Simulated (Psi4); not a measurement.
C₄H₉O (SMILES CC[CH]CO), doublet, geometry from GFN2-xTB. Base run: HF/6-311++G** (Psi4).

The Psi4 input:
```
memory 2 GB

molecule {
0 2
C     2.25791148    0.43139916    0.04293853
C     1.21905175   -0.49263911   -0.62109970
C    -0.04407318   -0.55013964    0.14432040
C    -1.22203538    0.25247122   -0.24474193
O    -2.23165329    0.12570525    0.72960713
H     3.18034710    0.43742420   -0.53309529
H     1.87513608    1.44715215    0.10139224
H     2.47630032    0.08712328    1.05036725
H     1.65813028   -1.49314117   -0.68699436
H     1.02593249   -0.13406410   -1.63498482
H    -0.08474081   -1.06050700    1.08860421
H    -1.59853405   -0.07665351   -1.23472559
H    -0.93703853    1.31830469   -0.36629774
H    -3.00743447    0.62216975    0.45037343
}

set {
  basis 6-311++g**
  reference uhf
}

energy('scf')
print_variables()
```

Variants of this job, named by their change:

```
change                                                   ΔE vs base (mEh)  basis functions  orbitals kept  dipole (D)  SCF cycles
-------------------------------------------------------  ----------------  ---------------  -------------  ----------  ----------
base                                                                0.000              173            173        1.82          10
s_tolerance = 1e-4 (with s_orthogonalization canonical)             0.111              173            171        1.82          10
s_tolerance = 1e-3 (with s_orthogonalization canonical)             0.208              173            168        1.82          10
s_tolerance = 1e-2 (with s_orthogonalization canonical)             2.829              173            155        1.85          10
s_tolerance = 1e-5 (with s_orthogonalization canonical)             0.000              173            173        1.82          10
s_orthogonalization = partialcholesky                               0.000              173            173        1.82          10
s_tolerance = 1e-6 (with s_orthogonalization canonical)             0.000              173            173        1.82          10
puream = off                                                       -0.282              178            178        1.82          10
s_orthogonalization = symmetric                                     0.000              173            173        1.82          10
```

Open shells are given as the SCF converged; they aren't shown to be the lowest states, and a large step between rows can be another state.
